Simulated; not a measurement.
Reaction (formal exchange of groups at a B–O bond): `CBOCO` + `C=CF` → `C=C(F)BC` + `OCO`

Computed with an electronic-structure code on PBE0-D4/def2-TZVP structures; ΔE is electronic, products minus reactants. CBS: MP2 limit from def2 TZ/QZ plus the TZ coupled-cluster correction, frozen cores. This one scheme is used for every species. DFT in def2-TZVPP. One conformer a species, not always the lowest.

**Question.** Is it downhill or uphill in electronic energy at CCSD(T)/CBS, and by how much? (An estimate is asked.)

**Answer.** Computed: Uphill: ΔE = +114.9 kJ/mol.

**Question.** What do these levels give: r2SCAN-D4, PBE0-D4, ωB97M-V, PBE, r2SCAN, PBE0, HF/def2-TZVPP, SCS-MP2/def2-TZVPP, CCSD/def2-TZVPP, CCSD(T)/def2-TZVPP, SCS-MP2/def2-QZVPP, MP2/CBS(def2)? (Best estimate.)

**Answer.** The calculation gave: r2SCAN-D4 114.2, PBE0-D4 111.6, ωB97M-V 116.4, PBE 110.9, r2SCAN 114.4, PBE0 112.5, HF/def2-TZVPP 123.4, SCS-MP2/def2-TZVPP 118.9, CCSD/def2-TZVPP 118.5, CCSD(T)/def2-TZVPP 117.6, SCS-MP2/def2-QZVPP 117.8, MP2/CBS(def2) 115.2 kJ/mol.

Largest T1 diagnostic among the species: 0.012.

In def2-TZVPP, CCSD(T) changes the Hartree–Fock value by −5.8 kJ/mol (the triples alone add −1.0 kJ/mol) and MP2 changes it by −5.5 kJ/mol.

Wall-clock times of runs on species here (6 to 12 atoms): PBE0-D4/def2-TZVPP single point (4 runs), 1 to 2.2 s each; PBE0-D4/def2-TZVP vibrational analysis (3 runs), 30 s to 2.1 min each. They ran on 2 to 4 threads of various AMD EPYC, Arm Neoverse and Intel Xeon processors (where recorded). Some hosts were shared, so the times are rough. The program was a development build.
